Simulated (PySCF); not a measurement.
Cl₂Se, charge -1, doublet, at a GFN2-xTB geometry (a state made from the parent by changing its charge; the spin is typed, not shown lowest).

Input for PySCF:
```python
from pyscf import gto, scf, dft, solvent

mol = gto.M(
    atom='''
Se    0.144642    0.080171    0.831981
Cl    0.987355    1.256571   -0.745873
Cl   -1.276639   -1.416913   -0.918090
''',
    basis='def2-svp',
    charge=-1,
    spin=1,
    verbose=4,
)

mf = dft.UKS(mol)
mf.xc = 'b3lyp'
mf = mf.PCM()
mf.with_solvent.method = 'IEF-PCM'
mf.with_solvent.eps = 7.4257
mf.with_solvent.vdw_scale = 1.0
mf.kernel()
```

**Question.** What does this run give for the <S^2>, total energy, nuclear repulsion energy, number of basis functions, HOMO energy, Mulliken (on the basis functions themselves) charges in atom order?

**Answer.** 
```yaml
"<S^2>": 0.752
total_energy: -3321.564991 Ha
nuclear_repulsion_energy: 299.4838 Eh
number_of_basis_functions: 68
HOMO energy: -4.23 eV
Mulliken (on the basis functions themselves) charges in atom order: Se1 -0.11, Cl2 -0.26, Cl3 -0.63
```

These values belong to the state on which the SCF converged, which isn't shown to be the lowest.
